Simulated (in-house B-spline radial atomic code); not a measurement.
Successive ionisation energies of dubnium; each step leads to the configuration of the next row (after the last: [Xe] 4f14 5d3/2(4) 5d5/2(1)). Dirac energy differences include first-order Breit, QED and recoil terms. NIST's values go from ground level to ground level; the uncertainty of those that are theory runs from under 0.1 % in few-electron ions to several per cent in heavy many-electron ones. Computed with a radial B-spline atomic code at the basis-set limit: Dirac-Hartree-Fock, jj configuration that fills j = l - 1/2 first, finite nuclei.

For ions that NIST doesn't list, the configuration is carried over from the isoelectronic series.

A number in brackets counts the electrons of a j subshell.

```csv
ion,configuration,ionisation energy (eV),tabulated value (eV),tabulated kind,computed minus tabulated (eV),highest orbital,largest mean radius (bohr)
Db20+,[Xe] 4f14 5d10 5f5/2(5) 6s2,449.0,-,-,-,5f5/2,0.95236
Db21+,[Xe] 4f14 5d10 5f5/2(4) 6s2,479.6,-,-,-,5f5/2,0.94195
Db22+,[Xe] 4f14 5d10 5f5/2(3) 6s2,510.7,-,-,-,5f5/2,0.93184
Db23+,[Xe] 4f14 5d10 5f5/2(2) 6s2,?,-,-,-,?,?
Db24+,[Xe] 4f14 5d10 5f5/2(1) 6s2,574.3,-,-,-,5f5/2,0.91248
Db25+,[Xe] 4f14 5d10 5f5/2(1) 6s1,?,-,-,-,?,?
Db26+,[Xe] 4f14 5d10 5f5/2(1),631.4,-,-,-,5f5/2,0.67576
Db27+,[Xe] 4f14 5d10,837.4,838,tabulated theory,-0.6,5d5/2,0.62283
Db28+,[Xe] 4f14 5d3/2(4) 5d5/2(5),873.5,872,tabulated theory,1.5,5d5/2,0.61799
Db29+,[Xe] 4f14 5d3/2(4) 5d5/2(4),909.9,908,tabulated theory,1.9,5d5/2,0.61361
Db30+,[Xe] 4f14 5d3/2(4) 5d5/2(3),?,?,tabulated theory,?,?,?
Db31+,[Xe] 4f14 5d3/2(4) 5d5/2(2),984.1,985,tabulated theory,-0.9,5d5/2,0.60511
```

Task: Fill in the row of Db23+.

Result: ionisation energy (eV): 542.4; highest orbital: 5f5/2; largest mean radius (bohr): 0.92202.

Task: Fill in the row of Db25+.

Result: ionisation energy (eV): 600.3; highest orbital: 6s1/2; largest mean radius (bohr): 0.90539.

Task: Fill in the row of Db30+.

Result: ionisation energy (eV): 946.8; tabulated value (eV): 948; computed minus tabulated (eV): -1.2; highest orbital: 5d5/2; largest mean radius (bohr): 0.60932.

Cost: 13 timed runs behind this took 0.72 to 1.8 s of wall time each (median 1.2 s), on one thread (processor not recorded).
